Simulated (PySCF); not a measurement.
Mayer bond orders and bond lengths

TaCpBr4, C5H5Br4Ta (singlet state).
Z-matrix (Å and degrees, PBE0-D3(BJ)/def2-SVP geometry), rows numbered from 1:
```
Ta
C   1  2.4135
C   2  1.4172  1   73.49
C   3  1.4170  1   73.51  2   115.58
C   4  1.4172  1   72.91  3   115.77
C   5  1.4170  1   72.45  4   115.70
H   2  1.0888  1  116.70  3   122.41
H   3  1.0882  1  117.82  2  -121.97
H   4  1.0873  1  119.01  3  -122.00
H   5  1.0875  1  118.63  4  -122.25
H   6  1.0884  1  117.19  2   122.15
Br  1  2.5213  2  126.42  3   120.11
Br  1  2.5215  2  130.08  3     3.51
Br  1  2.5225  2   88.05  3   -76.79
Br  1  2.5195  2   85.41  3  -160.84
```

Bond orders from the PBE0/pcSseg-1 (def2-TZVP on Ta) density (PySCF). Isolated species at its PBE0-D3(BJ)/def2-SVP geometry, gas phase. Atoms past krypton carry effective core potentials; spin–orbit coupling is left out. The calculation is non-relativistic apart from the core potentials, for bromine too.

(1) Set the Mayer orders of the bonds between heavy atoms beside their lengths.

(2) And the bonds to hydrogen?

(3) Sum the orders of all bonds at each heavy atom with more than one neighbour.

Answers

(1) 
```
    bond  length (Å)  Mayer order
  Ta1–C2       2.413        0.377
  Ta1–C3       2.427        0.370
  Ta1–C4       2.438        0.371
  Ta1–C5       2.434        0.371
  Ta1–C6       2.419        0.374
Ta1–Br12       2.521        1.033
Ta1–Br13       2.522        1.039
Ta1–Br14       2.523        1.025
Ta1–Br15       2.520        1.024
   C2–C3       1.417        1.194
   C2–C6       1.417        1.189
   C3–C4       1.417        1.200
   C4–C5       1.417        1.198
   C5–C6       1.417        1.198
```

(2) C–H: 0.97 (5 bonds).

(3) Ta1 5.984, C2 3.727, C3 3.733, C4 3.737, C5 3.736, C6 3.729. Orders between atoms that aren't bonded are not in these sums.

For a closed shell the Mayer order of atoms A and B is Σ (PS)μν (PS)νμ over the basis functions μ on A and ν on B, with P the density and S the overlap matrix.

Cost: the PBE0/pcSseg-1 Ta:def2-TZVP NMR shielding run behind this (15 atoms in its input) took 57 s of wall time on 2 threads of AMD EPYC 9R45, with a peak memory of 3 GiB. The host was shared with other jobs, which can slow a run.
